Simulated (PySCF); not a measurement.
Record of a relaxation.

B(SbMe3)Cl3, C3H9BCl3Sb.
Bonds: B1–Sb2, B1–Cl15, B1–Cl16, B1–Cl17, Sb2–C3, Sb2–C4, Sb2–C5. Hydrogens: H6, H7, H8 on C3; H9, H10, H11 on C4; H12, H13, H14 on C5.

Computed by this run: PySCF 2.14.0, PBE0-D3(BJ)/def2-SVP geometry optimisation, gas phase, def2 core potentials past Kr; density fitting, grid level 1; the optimiser is geomeTRIC in internal coordinates, started from a GFN2-xTB structure with every atom displaced at random (about 0.03 Å). 8 of its 9 geometries are shown. The frame can shift and turn from step to step; on so coarse a grid that alone can change the energy by a few meV, and forces under 0.02 eV/Å are noise.

Step 0: E = -48011.1296 eV, largest atomic force 5.083 eV/Å
```
atom  x, y, z in Å  |  force x, y, z in eV/Å
B1      0.082   -0.052   -2.595   -1.697   2.305   1.194
Sb2    -0.015   -0.023   -0.176    0.976  -0.078  -0.252
C3      1.085    1.492    0.839    3.354  -1.462   0.027
C4     -1.791    0.243    0.825   -3.573  -0.426   0.747
C5      0.716   -1.784    0.827   -3.060   2.767   2.969
H6      1.032    1.381    1.929   -0.180  -0.144   0.080
H7      0.808    2.474    0.579   -0.808   1.592  -0.607
H8      2.235    1.427    0.564   -2.149  -0.053   0.411
H9     -2.332    1.201    0.598    0.629  -0.520  -0.197
H10    -2.564   -0.576    0.573    1.139   0.977   0.036
H11    -1.769    0.209    1.936    0.612  -0.026  -0.302
H12     0.160   -2.621    0.563   -1.304  -1.885  -0.796
H13     1.681   -1.893    0.569    4.088  -0.556  -0.888
H14     0.580   -1.620    1.951    0.377  -0.174  -1.319
Cl15    1.755   -0.033   -2.968    2.068  -0.035  -0.584
Cl16   -0.821    1.602   -2.933    0.459  -0.691   0.108
Cl17   -0.872   -1.428   -3.022   -0.932  -1.591  -0.627
```

Step 1: E = -48011.9558 eV, largest atomic force 1.433 eV/Å
```
atom  x, y, z in Å  |  force x, y, z in eV/Å
B1      0.070   -0.041   -2.557   -0.812   1.037   0.565
Sb2    -0.006   -0.016   -0.153   -0.119  -0.082   0.047
C3      1.132    1.491    0.835    0.318   0.224   0.068
C4     -1.887    0.247    0.850   -0.575  -0.080   0.105
C5      0.733   -1.766    0.842   -0.205   0.136   0.013
H6      1.065    1.376    1.927   -0.154   0.003  -0.041
H7      0.805    2.498    0.536   -0.144  -0.102   0.014
H8      2.190    1.403    0.558    0.057  -0.102  -0.122
H9     -2.372    1.197    0.581    0.244   0.066  -0.152
H10    -2.602   -0.543    0.573    0.182  -0.085  -0.163
H11    -1.804    0.218    1.949    0.337   0.006  -0.084
H12     0.135   -2.637    0.540    0.101  -0.006  -0.092
H13     1.788   -1.904    0.574    0.018  -0.096  -0.008
H14     0.625   -1.618    1.922    0.090  -0.016   0.115
Cl15    1.797   -0.026   -2.983    0.550  -0.127  -0.132
Cl16   -0.796    1.582   -2.891    0.220  -0.345   0.005
Cl17   -0.902   -1.461   -3.043   -0.105  -0.431  -0.137
```

Step 2: E = -48012.0503 eV, largest atomic force 0.680 eV/Å
```
atom  x, y, z in Å  |  force x, y, z in eV/Å
B1      0.033   -0.014   -2.488   -0.350   0.421   0.404
Sb2    -0.012   -0.011   -0.141    0.196  -0.189   0.057
C3      1.141    1.502    0.824   -0.098   0.204  -0.012
C4     -1.892    0.239    0.826   -0.170   0.059   0.046
C5      0.730   -1.764    0.845    0.076  -0.096  -0.203
H6      1.061    1.393    1.915   -0.035   0.018  -0.024
H7      0.778    2.496    0.513    0.017  -0.138   0.045
H8      2.189    1.404    0.524    0.136  -0.034  -0.078
H9     -2.332    1.200    0.529    0.033   0.039  -0.031
H10    -2.578   -0.561    0.523   -0.013  -0.094  -0.054
H11    -1.762    0.214    1.918    0.045   0.005  -0.021
H12     0.135   -2.636    0.523    0.127   0.115   0.016
H13     1.789   -1.914    0.567   -0.236   0.004   0.035
H14     0.643   -1.637    1.930    0.013   0.001   0.100
Cl15    1.782   -0.030   -2.923    0.268  -0.080  -0.106
Cl16   -0.808    1.585   -2.843    0.029  -0.040  -0.088
Cl17   -0.926   -1.466   -2.981   -0.037  -0.196  -0.085
```

Step 3: E = -48012.0771 eV, largest atomic force 0.207 eV/Å
```
atom  x, y, z in Å  |  force x, y, z in eV/Å
B1      0.007    0.006   -2.426   -0.060   0.055   0.049
Sb2    -0.007   -0.013   -0.122    0.068  -0.042   0.153
C3      1.155    1.516    0.813   -0.078   0.022  -0.073
C4     -1.910    0.234    0.818    0.121   0.024  -0.103
C5      0.737   -1.768    0.842    0.134  -0.125  -0.098
H6      1.077    1.420    1.905    0.037   0.014   0.004
H7      0.769    2.495    0.494    0.043  -0.032   0.004
H8      2.200    1.413    0.491   -0.030   0.015   0.012
H9     -2.326    1.198    0.500   -0.040  -0.003   0.015
H10    -2.575   -0.577    0.495   -0.015  -0.002   0.020
H11    -1.772    0.213    1.907   -0.075   0.000   0.030
H12     0.149   -2.635    0.506    0.031   0.059   0.032
H13     1.790   -1.921    0.550   -0.147   0.040   0.025
H14     0.666   -1.662    1.933   -0.016   0.000  -0.019
Cl15    1.769   -0.043   -2.888    0.071  -0.013  -0.018
Cl16   -0.819    1.590   -2.829   -0.017   0.032  -0.031
Cl17   -0.940   -1.469   -2.928   -0.025  -0.045  -0.002
```

Step 5: E = -48012.0858 eV, largest atomic force 0.084 eV/Å
```
atom  x, y, z in Å  |  force x, y, z in eV/Å
B1     -0.016    0.012   -2.380    0.050  -0.057  -0.036
Sb2     0.004   -0.014   -0.088   -0.020   0.046   0.038
C3      1.163    1.538    0.804    0.031  -0.030   0.003
C4     -1.913    0.229    0.815   -0.003  -0.021  -0.005
C5      0.761   -1.783    0.830   -0.023   0.016   0.018
H6      1.121    1.472    1.899    0.005   0.004   0.001
H7      0.768    2.506    0.469   -0.016   0.021  -0.014
H8      2.202    1.438    0.458   -0.017   0.003   0.004
H9     -2.337    1.184    0.477    0.004  -0.001  -0.005
H10    -2.564   -0.590    0.477    0.003   0.005   0.001
H11    -1.829    0.216    1.910   -0.005   0.005  -0.001
H12     0.169   -2.640    0.482   -0.026  -0.019  -0.013
H13     1.803   -1.922    0.518    0.063  -0.003  -0.016
H14     0.701   -1.702    1.923    0.004  -0.006  -0.003
Cl15    1.749   -0.063   -2.867   -0.048   0.009   0.010
Cl16   -0.834    1.593   -2.808   -0.003   0.002   0.006
Cl17   -0.975   -1.473   -2.858    0.000   0.028   0.013
```

Step 6: E = -48012.0865 eV, largest atomic force 0.071 eV/Å
```
atom  x, y, z in Å  |  force x, y, z in eV/Å
B1     -0.023    0.010   -2.371    0.048  -0.048  -0.021
Sb2     0.006   -0.012   -0.079   -0.013   0.025   0.011
C3      1.165    1.545    0.803    0.016  -0.006   0.015
C4     -1.914    0.226    0.816   -0.028  -0.014   0.011
C5      0.770   -1.786    0.825   -0.028   0.025   0.013
H6      1.132    1.485    1.899   -0.004   0.002  -0.002
H7      0.765    2.510    0.463   -0.012   0.009  -0.005
H8      2.201    1.447    0.451    0.005  -0.002  -0.006
H9     -2.340    1.178    0.471    0.008  -0.001  -0.005
H10    -2.560   -0.595    0.475    0.007   0.001  -0.003
H11    -1.842    0.217    1.912    0.009   0.004  -0.004
H12     0.176   -2.639    0.473   -0.011  -0.012  -0.011
H13     1.811   -1.919    0.507    0.043  -0.006  -0.012
H14     0.715   -1.713    1.920    0.006  -0.006   0.001
Cl15    1.739   -0.071   -2.867   -0.042   0.005   0.006
Cl16   -0.840    1.591   -2.801   -0.006   0.006   0.005
Cl17   -0.990   -1.474   -2.837    0.001   0.019   0.008
```

Step 7: E = -48012.0868 eV, largest atomic force 0.032 eV/Å
```
atom  x, y, z in Å  |  force x, y, z in eV/Å
B1     -0.033    0.005   -2.362    0.028  -0.015   0.001
Sb2     0.008   -0.008   -0.070    0.000   0.012  -0.014
C3      1.168    1.554    0.803    0.006   0.009   0.006
C4     -1.915    0.221    0.819   -0.026  -0.001   0.013
C5      0.781   -1.785    0.819   -0.008   0.009   0.003
H6      1.142    1.500    1.899   -0.007  -0.002  -0.002
H7      0.761    2.515    0.461   -0.001  -0.004   0.004
H8      2.201    1.458    0.444    0.000  -0.002  -0.004
H9     -2.343    1.169    0.467    0.005  -0.001  -0.002
H10    -2.554   -0.605    0.476    0.006  -0.004  -0.003
H11    -1.851    0.217    1.915    0.013   0.001  -0.002
H12     0.185   -2.635    0.461    0.009   0.000  -0.003
H13     1.822   -1.913    0.493   -0.001  -0.004  -0.001
H14     0.733   -1.724    1.915    0.005  -0.004   0.002
Cl15    1.723   -0.081   -2.872   -0.021  -0.001  -0.001
Cl16   -0.849    1.587   -2.792   -0.006   0.006   0.002
Cl17   -1.009   -1.476   -2.813   -0.002   0.001   0.001
```

Step 8: E = -48012.0868 eV, largest atomic force under 0.02 eV/Å
```
atom  x, y, z in Å  |  force x, y, z in eV/Å
B1     -0.040    0.002   -2.359    0.008   0.009   0.008
Sb2     0.010   -0.005   -0.068    0.006  -0.006  -0.015
C3      1.167    1.559    0.803   -0.008   0.012   0.004
C4     -1.914    0.217    0.822   -0.010   0.004   0.004
C5      0.789   -1.782    0.815    0.004   0.003  -0.004
H6      1.144    1.505    1.900   -0.004  -0.003  -0.001
H7      0.757    2.520    0.462    0.004  -0.006   0.005
H8      2.200    1.465    0.441    0.004  -0.001  -0.002
H9     -2.345    1.163    0.467    0.000  -0.002   0.001
H10    -2.549   -0.612    0.479    0.003  -0.004   0.001
H11    -1.849    0.216    1.918    0.008  -0.001   0.000
H12     0.194   -2.633    0.454    0.011   0.005   0.001
H13     1.830   -1.907    0.484   -0.017   0.000   0.003
H14     0.745   -1.728    1.911    0.002   0.000   0.001
Cl15    1.711   -0.088   -2.881   -0.003  -0.003  -0.004
Cl16   -0.857    1.585   -2.788   -0.004   0.002   0.000
Cl17   -1.022   -1.478   -2.800   -0.005  -0.009  -0.001
```

Task: Summarise the path.

Result: The energy falls by 0.9572 eV from step 0 to step 8; nine tenths of that is first reached at step 2. It falls at every step. The largest force goes from 5.083 to under 0.02 eV/Å. Among the bonds B1–Sb2 changes most, from 2.422 to 2.292 Å; the atoms move by 0.146 Å rms after alignment.

What follows is the cost of the whole optimisation. Hardware: one thread, Arm Neoverse V1 (aarch64), on a shared host. Cost: 3.6 min of wall time, 0.81 GiB resident at most.
